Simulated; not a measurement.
All-electron atom: the niobium ion Nb3+ in [Ar] 3d10 4s1 4p6 4d2 4f1 (not the ground configuration). Method: Dirac Kohn-Sham, PBE, spin-unpolarised, spherical densities, point nucleus; open shells fill j = l - 1/2 first; computed with a radial shooting solver on a logarithmic mesh with Libxc functionals.

Unscreened Slater integrals over Kohn-Sham orbitals (cm^-1). Large and small components are both included. Empty in this configuration: 4d5/2.

F0(4f5/2,4f5/2): 55383
F2(4f5/2,4f5/2): 27628
F4(4f5/2,4f5/2): 17671
F0(4f5/2,4d3/2): 70654
F2(4f5/2,4d3/2): 24493
G1(4f5/2,4d3/2): 24183
G3(4f5/2,4d3/2): 14222
F0(4f5/2,4p3/2): 72599
F2(4f5/2,4p3/2): 19869
G2(4f5/2,4p3/2): 11534
G4(4f5/2,4p3/2): 7577.6
F0(4f5/2,4p1/2): 72712
G2(4f5/2,4p1/2): 11076
F0(4f5/2,4d5/2): 70593
F2(4f5/2,4d5/2): 24613
F4(4f5/2,4d5/2): 13667
G1(4f5/2,4d5/2): 24389
G3(4f5/2,4d5/2): 14348
G5(4f5/2,4d5/2): 9904.1
F0(4d3/2,4d3/2): 124240
F2(4d3/2,4d3/2): 63492
F0(4d3/2,4p3/2): 137920
F2(4d3/2,4p3/2): 68976
G1(4d3/2,4p3/2): 86323
G3(4d3/2,4p3/2): 53062
F0(4d3/2,4p1/2): 138950
G1(4d3/2,4p1/2): 85635
F0(4d3/2,4d5/2): 123850
F2(4d3/2,4d5/2): 63296
G2(4d3/2,4d5/2): 63276
G4(4d3/2,4d5/2): 41778
F0(4p3/2,4p3/2): 157790
F2(4p3/2,4p3/2): 83461
F0(4p3/2,4p1/2): 159420
G2(4p3/2,4p1/2): 84170
F0(4p3/2,4d5/2): 137370
F2(4p3/2,4d5/2): 68545
G1(4p3/2,4d5/2): 85605
G3(4p3/2,4d5/2): 52614
F0(4p1/2,4p1/2): 161110
F0(4p1/2,4d5/2): 138380
G3(4p1/2,4d5/2): 52102
F0(4d5/2,4d5/2): 123460
F2(4d5/2,4d5/2): 63106
F4(4d5/2,4d5/2): 41667

Cost: the calculation behind this took 0.22 s on one thread (processor not recorded).
